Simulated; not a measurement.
Computed with an electronic-structure code on PBE0-D4/def2-TZVP structures; ΔE is electronic, products minus reactants. CCSD(T)/CBS is the MP2 limit (def2-TZVPP, def2-QZVPP) plus CCSD(T) − MP2 in def2-TZVPP, frozen cores. Functionals use def2-TZVPP. Each species was taken in one conformer, which may not be the lowest.

Consider the redistribution: `O[SiH](O)S[SiH](O)F` + `Cl[SiH2]C[SiH2]Cl` → `O[SiH](O)C[SiH2]Cl` + `O[SiH](F)S[SiH2]Cl`.

| level | ΔE (kcal/mol) |
| --- | --- |
| B2PLYP | 0.7 |
| r2SCAN | 0.8 |
| PBE0 | 1.1 |
| HF/def2-TZVPP | 0.4 |
| MP2/def2-TZVPP | 0.3 |
| CCSD/def2-TZVPP | 0.3 |
| MP2/def2-QZVPP | 0.2 |
| HF/CBS(def2) | 0.4 |

(1) What does CCSD(T)/CBS give? (Best estimate.)

Largest T1 diagnostic among the species: 0.012.

Answers

(1) The program gave: +0.2 kcal/mol. The listed levels differ from it by 0.5, 0.6, 0.9, 0.2, 0.1, 0.1, 0.0, 0.2 kcal/mol.

The D4 term adds −1.2 kcal/mol with B3LYP and −0.6 kcal/mol with PBE0; it sums over pairs of atoms, weighted by their polarisabilities, and B3LYP, whose exchange is more repulsive, gets the larger term.

B3LYP here is the variant with VWN-RPA as its local correlation; programs differ in this.

CCSD(T)/CBS has its own doubt, a few kJ/mol and more with outer-core shells, so smaller differences from it don't rank the levels.

Wall-clock times of runs on species here (10 to 13 atoms): PBE0-D4/def2-TZVPP single point (4 runs), 2.3 to 13 s each on 2 threads, plus one NVIDIA H100 GPU for 3 of the runs; PBE0-D4/def2-TZVP vibrational analysis, 90 s on one NVIDIA H100 GPU, with 2 threads. The processor was AMD EPYC 7R13 (where recorded). Some hosts and some GPUs were shared, and the program was a development build.
